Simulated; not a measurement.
# A barrier at the coupled-cluster level

Start structure (GaN2H4Cl, closed shell), relaxed at PBE0-D4/def2-TZVP:

```json
{"atom": "Ga1", "x (Å)": "-0.0954", "y (Å)": "0.2985", "z (Å)": "0.3377"}
{"atom": "N2", "x (Å)": "1.4586", "y (Å)": "0.5331", "z (Å)": "-0.5550"}
{"atom": "N3", "x (Å)": "-1.3083", "y (Å)": "-1.0040", "z (Å)": "0.0226"}
{"atom": "H4", "x (Å)": "-1.0778", "y (Å)": "-1.8279", "z (Å)": "-0.5068"}
{"atom": "Cl5", "x (Å)": "-0.5393", "y (Å)": "1.6889", "z (Å)": "1.9092"}
{"atom": "H6", "x (Å)": "1.6298", "y (Å)": "0.1003", "z (Å)": "-1.4468"}
{"atom": "H7", "x (Å)": "1.9654", "y (Å)": "1.3968", "z (Å)": "-0.4574"}
{"atom": "H8", "x (Å)": "-2.0329", "y (Å)": "-1.1858", "z (Å)": "0.6965"}
```

The step: GaN₂H₄Cl ([NH2][Ga]([NH2])[Cl]) → GaNHCl ([NH][Ga][Cl]) + NH₃ (still joined by a long Ga–N bond); bonds formed: N2–H4; bonds broken: N3–H4; bonds weakened to dative contacts: Ga1–N2. Computed with an electronic-structure code (basis: def2-TZVPP and def2-QZVPP); correlated methods freeze the cores. Filled d shells of the heavier atoms are correlated. The def2 sets are not built for correlating such inner shells, so the correlated values are less sure here. Extrapolation: Hartree–Fock as exp(−7.88 √X), correlation as X^−2.97. Energies below are by CCSD(T) at an estimated basis limit (MP2 extrapolated from triple and quadruple zeta, plus CCSD(T) − MP2 in triple zeta).

Question: What are the electronic barrier and the energy of the step, from the start structure to the end structure? (An estimate is asked for; the value comes from the calculation.)

Answer: By the calculation: Barrier 55.33 kcal/mol; step energy 42.17 kcal/mol (uphill); reverse barrier, their difference, 13.16 kcal/mol. Barrier and step energy count from the start structure, the reverse barrier from the end structure.

The saddle point: One imaginary mode of 1434i cm⁻¹.
| pair | start (Å) | saddle (Å) | end (Å) |
| --- | --- | --- | --- |
| N2–H4 | 3.47 | 1.26 | 1.02 |
| Ga1–N2 | 1.81 | 2.00 | 2.10 |
| N3–H4 | 1.01 | 1.38 | 2.50 |

Zero-point energy (harmonic, PBE0-D4): ZPE is 32.64 kcal/mol at the start and 30.73 kcal/mol at the saddle, so the barrier goes from 55.33 to 53.43 kcal/mol.

First-order rate constant out of the start structure at 298 K by transition-state theory, with harmonic vibrational free energies alone and no tunnelling: ΔA‡ = 54.06 kcal/mol, so k = (kB T/h) exp(−ΔA‡/kB T) ≈ 10^-27 s⁻¹ (an order of magnitude at best: rotation, the number of equivalent paths and anharmonicity are left out).

The T1 diagnostic stays at or below 0.018.

Labels in which every atom is bracketed show which atoms are joined, not bond orders.

For scale, one of the runs: CCSD(T)/def2-TZVPP, 208 basis functions, launched by `dft run in.yaml --threads 4 --pin off --events-out ev --progress --plain --max-ram 9574MiB`. Hardware: 4 CPU threads of an Arm Neoverse V1, shared host. Wall time 89 s; peak host memory 2.8 GiB.
